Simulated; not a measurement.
The same molecule with X = B, Al, Ga, In. PBE0-D4/def2-TZVP geometries, multiplicity 1. Each molecule was computed in one conformer, which needn't be the lowest.

Elements past krypton have def2 core potentials. Scalar relativity is left out up to krypton.

| X | molecule | mean X–C bond length / Å | mean X–Cl bond length / Å | HOMO energy (PBE/def2-TZVPP) / eV | LUMO energy (PBE0/def2-TZVPP) / eV | HOMO–LUMO gap (PBE0/def2-TZVPP) / eV |
| --- | --- | --- | --- | --- | --- | --- |
| Al | `C[CH2][Al]([Cl])[Cl]` | 1.939 | 2.092 | -7.04 | -0.87 | 7.44 |
| Ga | `C[CH2][Ga]([Cl])[Cl]` | 1.956 | 2.141 | -7.16 | -1.17 | 7.24 |
| In | `C[CH2][In]([Cl])[Cl]` | 2.145 | 2.327 | -6.97 | -1.59 | 6.57 |

Question: Give the row for X = B, `CCB(Cl)Cl`. (Best estimate.)

Answer: the program gave:
```
X     molecule  mean X–C bond length / Å  mean X–Cl bond length / Å  HOMO energy (PBE/def2-TZVPP) / eV  LUMO energy (PBE0/def2-TZVPP) / eV  HOMO–LUMO gap (PBE0/def2-TZVPP) / eV
B  `CCB(Cl)Cl`                     1.557                      1.751                              -7.47                               -1.17                                  7.70
```

From B to In the mean X–C bond length rises at each step, by 0.588 Å in all; the mean X–Cl bond length rises at each step, by 0.576 Å in all; the HOMO energy (PBE/def2-TZVPP) isn't monotonic: highest at In, lowest at B; the LUMO energy (PBE0/def2-TZVPP) isn't monotonic: highest at Al, lowest at In; the HOMO–LUMO gap (PBE0/def2-TZVPP) falls at each step, by 1.13 eV in all. Bonds lengthen as the atom grows down the group.

Positive LUMOs are unbound, so they and the gaps depend on the basis.

Wall-clock times of runs on species here (10 atoms): PBE0-D4/def2-TZVPP single point (4 runs), 3.2 to 12 s each on 2 to 4 threads; PBE0-D4/def2-TZVP relaxation (4 runs), 26 to 71 s each on 2 to 4 threads, plus one NVIDIA H100 GPU for one of the runs; PBE0-D4/def2-TZVP vibrational analysis (4 runs), 87 s to 3.9 min each on 2 to 4 threads, plus one NVIDIA H100 GPU for one of the runs. They ran on various AMD EPYC, Arm Neoverse and Intel Xeon processors. The hosts and some GPUs were shared with other jobs. The program was a development build.
